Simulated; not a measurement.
Results of a calculation; reference values are marked as such.
The neptunium ion Np53+, configuration [Kr] 4d4.

Level of theory: Dirac Kohn-Sham, PBE, spin-unpolarised, spherical densities, finite nucleus; open shells fill j = l - 1/2 first; Fermi nuclear charge, rms radius 5.7436 fm (a radial shooting solver on a logarithmic mesh with Libxc functionals).

Energy parts (hartree):
| part | energy |
|---|---|
| total | -26777.0661 |
| kinetic | 33405.9928 |
| electron-nucleus | -65056.3179 |
| Hartree | 5246.4830 |
| exchange-correlation | -373.2240 |

Orbitals (lengths in bohr, moments of r in powers of bohr; r(90%) holds 90 % of the orbital's charge):
orbital  occ.  eigenvalue (hartree)       <r^4>  r(90%)  small-component weight
1s1/2       2             -4466.292   1.853e-07  0.0249                1.30e-01
2s1/2       2             -921.0798  0.00002493  0.0880                3.09e-02
2p1/2       2             -893.1143  0.00001418  0.0761                3.10e-02
2p3/2       4             -744.5825  0.00002721  0.0898                2.61e-02
3s1/2       2             -306.9336   0.0008442   0.211                1.08e-02
3p1/2       2             -294.3550   0.0007097   0.203                1.08e-02
3p3/2       4             -259.1188    0.001118   0.227                9.41e-03
3d3/2       4             -239.4576   0.0006938   0.203                9.25e-03
3d5/2       6             -232.2919   0.0007886   0.209                8.90e-03
4s1/2       2             -141.4536     0.01259   0.412                4.72e-03
4p1/2       2             -135.8109     0.01217   0.410                4.64e-03
4p3/2       4             -124.3027     0.01709   0.445                4.19e-03
4d3/2       4             -115.6333     0.01529   0.436                4.01e-03
4d5/2       0             -113.2917     0.01668   0.445                3.90e-03
5s1/2       0             -80.84225      0.1035   0.692                2.53e-03
5p1/2       0             -78.11082      0.1054   0.696                2.48e-03
5p3/2       0             -73.11908      0.1367   0.742                2.30e-03

The highest occupied level is 4d3/2 at -3146.5 eV. For comparison, the ionisation energy in NIST's Atomic Spectra Database is 3181 eV (theoretical). In exact Kohn-Sham theory the highest level is minus the ionisation energy; the functional's error, spin-orbit coupling or QED terms that a run lacks, the filling of open shells and the uncertainty of a tabulated value can all part the two. The density falls to 0.001 e/bohr^3 at r = 0.83 bohr.

Beside tabulated values, note that spin-unpolarised runs miss the spin-polarisation part of the exchange energy of open shells.

The calculation behind this took 0.1 s of wall time on one thread (processor not recorded).
